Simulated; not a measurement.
Results of a calculation; reference values are marked as such.
Task: Ionisation of neutral neptunium, [Rn] 5f4 6d1 7s2, to [Rn] 5f4 6d1 7s1 as the strength of local exchange is varied. Level of theory: scalar-relativistic Kohn-Sham, Slater X-alpha exchange (alpha = 2/3 is LDA exchange), no correlation, spin-polarised, spherical densities, finite nucleus; open shells are filled with parallel spins first (spin-orbit coupling, left out, can overturn this in heavy ions); Fermi nuclear charge, rms radius 5.7436 fm (a radial shooting solver on a logarithmic mesh with Libxc functionals).

| alpha | E(Np) (hartree) | exchange (hartree) | IE (eV) | -e of the level emptied (eV) | <r> of it (bohr) |
|---|---|---|---|---|---|
| 0.552 | -28645.1973 | -377.3076 | 4.744 | 2.658 (7s) | 4.352 |
| 0.608 | -28683.8136 | -416.1659 | 4.936 | 2.851 (7s) | 4.304 |
| 0.73 | -28768.1287 | -501.1869 | 5.387 | 3.316 (7s) | 4.193 |
| 0.936 | -28911.0753 | -645.8807 | 6.241 | 4.221 (7s) | 4.000 |
| ? | -28724.5570 | -457.2201 | 5.148 | 3.069 (7s) | 4.251 |

Which alpha was used in the last row?

Result: alpha = 0.667. NIST Atomic Spectra Database: 6.266 eV (measured). The central value is not met in this range of alpha. Open shells are spherical and high-spin; term and fine-structure splittings are not resolved. Spin-orbit splitting is averaged out at the scalar-relativistic level.

Run times: 10 timed runs behind this took 0.35 to 0.37 s of wall time each (median 0.36 s), on one thread (processor not recorded).
